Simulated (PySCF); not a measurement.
Isomers of C5H11ClOSi.

All values: PBE0/pcSseg-1 (PySCF) at GFN2-xTB geometries, gas phase, one conformer each.

Question: Rank by the lowest Hirshfeld charge on any atom, lowest value first.
A. `[CH3:1][CH2:2][Si@H:3]([CH2:4][Cl:5])[CH2:6][CH:7]=[O:8]` with C1–C2–Si3–C4 179°, C2–Si3–C4–Cl5 -61°, C2–Si3–C6–C7 164°, Si3–C6–C7–O8 86°
B. `[CH2:1]=[CH:2][Si@@H:3]([Cl:4])[C@H:5]([CH3:6])[O:7][CH3:8]` with C1–C2–Si3–Cl4 -1°, C2–Si3–C5–C6 69°, Si3–C5–O7–C8 -162°
C. `[CH3:1][O:2][Si@@H:3]([Cl:4])[CH2:5][CH:6]1[CH2:7][CH2:8]1` with C1–O2–Si3–Cl4 53°, O2–Si3–C5–C6 61°, Si3–C5–C6–C7 152°

Answer: A (-0.241 e), C (-0.222 e), B (-0.142 e).

Question: Rank by HOMO energy, highest first.
A. `[CH3:1]/[C:2]([SiH3:3])=[C:4](/[Cl:5])[CH2:6][CH2:7][OH:8]` with C2–C4–C6–C7 -96°, C4–C6–C7–O8 66°, C6–C7–O8–H -58°
B. `[CH3:1][O:2][Si@@H:3]([Cl:4])[CH2:5][CH:6]1[CH2:7][CH2:8]1` with C1–O2–Si3–Cl4 53°, O2–Si3–C5–C6 61°, Si3–C5–C6–C7 152°
C. `[CH2:1]=[CH:2][Si@@H:3]([Cl:4])[C@H:5]([CH3:6])[O:7][CH3:8]` with C1–C2–Si3–Cl4 -1°, C2–Si3–C5–C6 69°, Si3–C5–O7–C8 -162°
D. `[CH3:1][Si:2]([CH3:3])([CH3:4])[CH2:5][C:6](=[O:7])[Cl:8]` with Si2–C5–C6–O7 -83°
E. `[CH2:1]=[CH:2][SiH2:3][C@:4]([CH3:5])([Cl:6])[CH2:7][OH:8]` with C1–C2–Si3–C4 -118°, C2–Si3–C4–C5 56°, Si3–C4–C7–O8 176°, C4–C7–O8–H -54°
F. `[CH3:1][O:2][C@@H:3]1[C@@H:4]([SiH3:5])[C@@H:6]1[CH2:7][Cl:8]` with C1–O2–C3–C4 -83°, C4–C6–C7–Cl8 77°

Answer: A (-7.22 eV), C (-7.36 eV), F (-7.50 eV), B (-7.66 eV), E (-7.83 eV), D (-8.21 eV).

Question: Rank by LUMO energy, highest first.
A. `[CH2:1]=[CH:2][Si@@H:3]([Cl:4])[C@H:5]([CH3:6])[O:7][CH3:8]` with C1–C2–Si3–Cl4 -1°, C2–Si3–C5–C6 69°, Si3–C5–O7–C8 -162°
B. `[CH3:1]/[C:2]([SiH3:3])=[C:4](/[Cl:5])[CH2:6][CH2:7][OH:8]` with C2–C4–C6–C7 -96°, C4–C6–C7–O8 66°, C6–C7–O8–H -58°
C. `[CH3:1][CH2:2][Si@H:3]([CH2:4][Cl:5])[CH2:6][CH:7]=[O:8]` with C1–C2–Si3–C4 179°, C2–Si3–C4–Cl5 -61°, C2–Si3–C6–C7 164°, Si3–C6–C7–O8 86°
D. `[CH3:1][O:2][Si@@H:3]([Cl:4])[CH2:5][CH:6]1[CH2:7][CH2:8]1` with C1–O2–Si3–Cl4 53°, O2–Si3–C5–C6 61°, Si3–C5–C6–C7 152°
E. `[CH3:1][CH2:2]/[CH:3]=[CH:4]/[CH2:5][O:6][SiH2:7][Cl:8]` with C1–C2–C3–C4 -125°, C3–C4–C5–O6 115°, C4–C5–O6–Si7 155°, C5–O6–Si7–Cl8 180°
F. `[Cl:1][CH2:2][CH2:3][O:4][SiH:5]1[CH2:6][CH2:7][CH2:8]1` with Cl1–C2–C3–O4 69°, C2–C3–O4–Si5 -63°, C3–O4–Si5–C6 -176°, O4–Si5–C6–C7 -132°, Si5–C6–C7–C8 16°, C6–C7–C8–Si5 -16°, O4–Si5–C8–C7 118°

Answer: D (1.15 eV), F (0.66 eV), E (0.06 eV), A (-0.36 eV), B (-0.53 eV), C (-0.68 eV).

All values together:

| SMILES | μ (D) | HOMO (eV) | LUMO (eV) | lowest IAO charge (e) | highest IAO charge (e) | lowest Hirshfeld charge (e) | highest Hirshfeld charge (e) |
| --- | --- | --- | --- | --- | --- | --- | --- |
| C[Si](C)(C)CC(=O)Cl | 3.76 | -8.21 | -0.75 | -0.724 (C) | +1.091 (Si) | -0.219 (C) | +0.430 (Si) |
| CO[Si@@H](Cl)CC1CC1 | 1.44 | -7.66 | 1.15 | -0.639 (O) | +1.144 (Si) | -0.222 (O) | +0.410 (Si) |
| C/C([SiH3])=C(/Cl)CCO | 1.10 | -7.22 | -0.53 | -0.547 (O) | +0.587 (Si) | -0.229 (O) | +0.282 (Si) |
| CO[C@@H]1[C@@H]([SiH3])[C@@H]1CCl | 2.78 | -7.50 | 0.69 | -0.445 (C) | +0.616 (Si) | -0.145 (C) | +0.318 (Si) |
| C=C[Si@@H](Cl)[C@H](C)OC | 2.21 | -7.36 | -0.36 | -0.435 (C) | +0.940 (Si) | -0.142 (C/O) | +0.353 (Si) |
| CC[Si@H](CCl)CC=O | 2.92 | -7.30 | -0.68 | -0.594 (C) | +0.928 (Si) | -0.241 (O) | +0.380 (Si) |
| C=C[SiH2][C@](C)(Cl)CO | 2.02 | -7.83 | -0.58 | -0.544 (O) | +0.749 (Si) | -0.224 (O) | +0.325 (Si) |
| CC/C=C/CO[SiH2]Cl | 2.70 | -7.48 | 0.06 | -0.650 (O) | +1.044 (Si) | -0.228 (O) | +0.391 (Si) |
| ClCCO[SiH]1CCC1 | 2.26 | -7.33 | 0.66 | -0.620 (O) | +1.092 (Si) | -0.219 (O) | +0.386 (Si) |

Conformers: `[CH3:1][Si:2]([CH3:3])([CH3:4])[CH2:5][C:6](=[O:7])[Cl:8]` with Si2–C5–C6–O7 -83°; `[CH3:1][O:2][Si@@H:3]([Cl:4])[CH2:5][CH:6]1[CH2:7][CH2:8]1` with C1–O2–Si3–Cl4 53°, O2–Si3–C5–C6 61°, Si3–C5–C6–C7 152°; `[CH3:1]/[C:2]([SiH3:3])=[C:4](/[Cl:5])[CH2:6][CH2:7][OH:8]` with C2–C4–C6–C7 -96°, C4–C6–C7–O8 66°, C6–C7–O8–H -58°; `[CH3:1][O:2][C@@H:3]1[C@@H:4]([SiH3:5])[C@@H:6]1[CH2:7][Cl:8]` with C1–O2–C3–C4 -83°, C4–C6–C7–Cl8 77°; `[CH2:1]=[CH:2][Si@@H:3]([Cl:4])[C@H:5]([CH3:6])[O:7][CH3:8]` with C1–C2–Si3–Cl4 -1°, C2–Si3–C5–C6 69°, Si3–C5–O7–C8 -162°; `[CH3:1][CH2:2][Si@H:3]([CH2:4][Cl:5])[CH2:6][CH:7]=[O:8]` with C1–C2–Si3–C4 179°, C2–Si3–C4–Cl5 -61°, C2–Si3–C6–C7 164°, Si3–C6–C7–O8 86°; `[CH2:1]=[CH:2][SiH2:3][C@:4]([CH3:5])([Cl:6])[CH2:7][OH:8]` with C1–C2–Si3–C4 -118°, C2–Si3–C4–C5 56°, Si3–C4–C7–O8 176°, C4–C7–O8–H -54°; `[CH3:1][CH2:2]/[CH:3]=[CH:4]/[CH2:5][O:6][SiH2:7][Cl:8]` with C1–C2–C3–C4 -125°, C3–C4–C5–O6 115°, C4–C5–O6–Si7 155°, C5–O6–Si7–Cl8 180°; `[Cl:1][CH2:2][CH2:3][O:4][SiH:5]1[CH2:6][CH2:7][CH2:8]1` with Cl1–C2–C3–O4 69°, C2–C3–O4–Si5 -63°, C3–O4–Si5–C6 -176°, O4–Si5–C6–C7 -132°, Si5–C6–C7–C8 16°, C6–C7–C8–Si5 -16°, O4–Si5–C8–C7 118°.

Run times: 9 timed runs behind this (PBE0/pcSseg-1 NMR shielding; inputs of 19 atoms) took 31 s to 2 min of wall time each (median 56 s), on one thread of various Arm Neoverse and Intel Xeon processors (where recorded). Some hosts were shared with other jobs.
